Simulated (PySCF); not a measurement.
Stepwise substitution at one centre (Sn OCH3-C2H5). Isolated molecules, 0 K electronic values unless said otherwise. One relaxed conformer stands for each flexible species; it need not be the lowest. Strings in code marks are SMILES.

The HOMO from two functionals at the same geometries (PBE0-D4/def2-SVP), both in PySCF: PBE-D3(BJ)/def2-TZVP and PBE0-D4/def2-TZVP. 

| species | PBE-D3(BJ)/def2-TZVP (eV) | PBE0-D4/def2-TZVP (eV) |
|---|---|---|
| 0 of 4 OCH3 replaced by C2H5 (`C[O][Sn]([O]C)([O]C)[O]C`) | -6.34 | -7.95 |
| 1 of 4 OCH3 replaced by C2H5 (`C[CH2][Sn]([O]C)([O]C)[O]C`) | -5.92 | -7.46 |
| 2 of 4 OCH3 replaced by C2H5 (`[O]([Sn]([CH2]C)([O]C)[CH2]C)C`) | -5.64 | -7.14 |
| 4 of 4 OCH3 replaced by C2H5 (`C[CH2][Sn]([CH2]C)([CH2]C)[CH2]C`) | -5.87 | -7.02 |

Over these rows, drawn at random from the members with no instability flagged (it was tested for open shells, ions and some series alone), PBE minus PBE0-D4: mean +1.45 eV, from +1.14 eV to +1.61 eV.
